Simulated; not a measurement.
Born–Oppenheimer molecular dynamics of CH5BrGe (8 atoms, charge 0, multiplicity 1). It starts at the highest image of a converged band. Of that band: Neighbouring images differ by up to 1.6 eV, so the band resolves the path poorly. A vibrational analysis at the climbing image gives one clearly imaginary mode, 204i cm⁻¹: a first-order saddle point.

Level of theory: RKS PBE-D4/def2-SVP.

```json
{
  "ensemble": "NVE (velocity Verlet)",
  "time step": "0.5 fs",
  "steps asked": "200",
  "starting velocities drawn for": "300 K",
  "seed": "4070"
}
```

First frame:

```xyz
8
Properties=species:S:1:pos:R:3
Ge -1.111 -0.517 -0.179
Br 2.512 -0.466 -0.965
C 0.086 0.693 0.560
H 1.133 0.262 -0.040
H -1.653 -0.323 -1.611
H -1.205 -1.964 0.350
H 0.278 0.574 1.641
H -0.040 1.743 0.244
```

(1) How far do the bonds stretch over the last three quarters of this one trajectory? (Pairs bonded in most of those frames.)

Results:

(1) 
```json
{"bond": "Ge1–C3", "mean (Å)": "1.810", "spread (Å)": "0.020", "shortest": "1.78", "longest": "1.84"}
{"bond": "Ge1–H5", "mean (Å)": "1.543", "spread (Å)": "0.036", "shortest": "1.49", "longest": "1.60"}
{"bond": "Ge1–H6", "mean (Å)": "1.542", "spread (Å)": "0.021", "shortest": "1.51", "longest": "1.58"}
{"bond": "Br2–H4", "mean (Å)": "1.556", "spread (Å)": "0.071", "shortest": "1.45", "longest": "1.70"}
{"bond": "C3–H7", "mean (Å)": "1.103", "spread (Å)": "0.011", "shortest": "1.08", "longest": "1.12"}
{"bond": "C3–H8", "mean (Å)": "1.102", "spread (Å)": "0.010", "shortest": "1.08", "longest": "1.12"}
```

Mean temperature of the second half: 182 K. The conserved energy stayed within 0.075 meV per atom of its start (net change 0.046 meV per atom), so the integration is sound. A run of 0.1 ps of so small a system gives no equilibrium averages. The orbitals stay closed-shell, which can raise the energy where a bond breaks towards radicals; this wasn't checked here.

Time of the run: 5.6 min on 2 threads of Arm Neoverse V1, with other jobs on the host, peak memory 0.31 GiB.
